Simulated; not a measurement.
Species: Rh IV. Configuration: [Kr] 4d6.

Calculated with a radial shooting solver on a logarithmic mesh with Libxc functionals: Dirac Kohn-Sham, PBE, spin-unpolarised, spherical densities, point nucleus; open shells fill j = l - 1/2 first.

Energy parts (eV):
part                       energy
total                 -130148.508
kinetic                135693.755
electron-nucleus      -313579.658
Hartree                 51484.024
exchange-correlation    -3746.630

Orbitals (lengths in bohr, moments of r in powers of bohr; <r^-3> diverges for s and p1/2):
| orbital | occ. | eigenvalue (eV) | <r> | <r^2> | <1/r> | <r^-3> |
|---|---|---|---|---|---|---|
| 1s1/2 | 2 | -23063.08 | 0.03263 | 0.001438 | 47.06 | - |
| 2s1/2 | 2 | -3374.345 | 0.1416 | 0.02368 | 10.79 | - |
| 2p1/2 | 2 | -3126.839 | 0.1203 | 0.01777 | 10.77 | - |
| 2p3/2 | 4 | -2982.225 | 0.1252 | 0.01911 | 10.17 | 3021 |
| 3s1/2 | 2 | -633.1454 | 0.3904 | 0.1745 | 3.744 | - |
| 3p1/2 | 2 | -536.3027 | 0.3830 | 0.1707 | 3.647 | - |
| 3p3/2 | 4 | -511.4165 | 0.3937 | 0.1802 | 3.503 | 527.9 |
| 3d3/2 | 4 | -340.0425 | 0.3682 | 0.1622 | 3.331 | 79.65 |
| 3d5/2 | 6 | -335.1337 | 0.3717 | 0.1651 | 3.293 | 75.38 |
| 4s1/2 | 2 | -118.3727 | 0.9729 | 1.071 | 1.417 | - |
| 4p1/2 | 2 | -88.6953 | 1.045 | 1.248 | 1.301 | - |
| 4p3/2 | 4 | -84.6839 | 1.074 | 1.317 | 1.258 | 85.21 |
| 4d3/2 | 4 | -39.7232 | 1.362 | 2.188 | 0.9727 | 8.158 |
| 4d5/2 | 2 | -39.2331 | 1.375 | 2.229 | 0.9625 | 7.670 |
| 5s1/2 | 0 | -29.6538 | 2.462 | 6.779 | 0.5271 | - |
| 5p1/2 | 0 | -22.9749 | 2.820 | 8.912 | 0.4565 | - |
| 5p3/2 | 0 | -22.4392 | 2.880 | 9.287 | 0.4460 | 11.48 |

The highest occupied level is 4d5/2 at -39.233 eV. Summed over all electrons, <r^2> = 26.33 bohr^2, which gives a Langevin (diamagnetic) susceptibility term of -20.9 x 10^-6 cm^3/mol. The density falls to 0.001 e/bohr^3 at r = 3.18 bohr.

Timing: the run behind this took 0.13 s of wall time on one thread (processor not recorded).
